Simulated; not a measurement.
`NBNC=O` at its PBE0-D4/def2-TZVP geometry, where that method's forces vanish. Total charge 0; spin multiplicity 1.

```json
{"atom": "N1", "x (Å)": "-1.5894", "y (Å)": "0.8487", "z (Å)": "-0.5451"}
{"atom": "B2", "x (Å)": "-0.7331", "y (Å)": "0.0335", "z (Å)": "0.1983"}
{"atom": "N3", "x (Å)": "0.6649", "y (Å)": "-0.0543", "z (Å)": "-0.1497"}
{"atom": "C4", "x (Å)": "1.6137", "y (Å)": "-0.8118", "z (Å)": "0.4911"}
{"atom": "O5", "x (Å)": "1.4248", "y (Å)": "-1.5189", "z (Å)": "1.4439"}
{"atom": "H6", "x (Å)": "-1.3147", "y (Å)": "1.4066", "z (Å)": "-1.3354"}
{"atom": "H7", "x (Å)": "-2.5649", "y (Å)": "0.9252", "z (Å)": "-0.3217"}
{"atom": "H8", "x (Å)": "-1.1469", "y (Å)": "-0.5924", "z (Å)": "1.1199"}
{"atom": "H9", "x (Å)": "1.0300", "y (Å)": "0.4707", "z (Å)": "-0.9305"}
{"atom": "H10", "x (Å)": "2.6157", "y (Å)": "-0.7075", "z (Å)": "0.0291"}
```

(1) For each bond, give half the difference of the two atoms' forces along it (eV/Å; positive pushes the atoms apart) under PBE-D4, r2SCAN-D4, B3LYP-D4, ωB97M-V in def2-TZVPP. (Estimate.)

Results:

(1) The calculation gave: 
| bond | length (Å) | PBE-D4 | r2SCAN-D4 | B3LYP-D4 | ωB97M-V |
| --- | --- | --- | --- | --- | --- |
| N1–B2 | 1.397 | 0.03 | 0.07 | 0.09 | 0.16 |
| N1–H6 | 1.006 | 0.21 | 0.00 | 0.00 | -0.06 |
| N1–H7 | 1.004 | 0.18 | -0.02 | -0.03 | -0.07 |
| B2–N3 | 1.443 | -0.10 | 0.00 | 0.03 | 0.07 |
| B2–H8 | 1.188 | -0.02 | -0.10 | -0.17 | -0.21 |
| N3–C4 | 1.373 | 0.02 | 0.11 | 0.11 | 0.18 |
| N3–H9 | 1.009 | 0.21 | -0.01 | -0.05 | -0.13 |
| C4–O5 | 1.201 | 0.93 | 0.34 | 0.26 | 0.07 |
| C4–H10 | 1.108 | -0.12 | -0.13 | -0.18 | -0.19 |

B3LYP here is the variant with VWN-RPA as its local correlation; programs differ in this.

All numbers were calculated with an electronic-structure code.

Wall-clock times of runs on this molecule (10 atoms): PBE-D4/def2-TZVPP single point, 5.5 s; PBE0-D4/def2-TZVPP single point, 5.5 s; r2SCAN-D4/def2-TZVPP single point, 11 s; B97M-V/def2-TZVPP single point, 20 s; PBE0-D4/def2-TZVP relaxation, 46 s; PBE0-D4/def2-TZVP vibrational analysis, 4.6 min. They ran on 2 threads of Arm Neoverse N1. The hosts were shared with other jobs. The program was a development build.
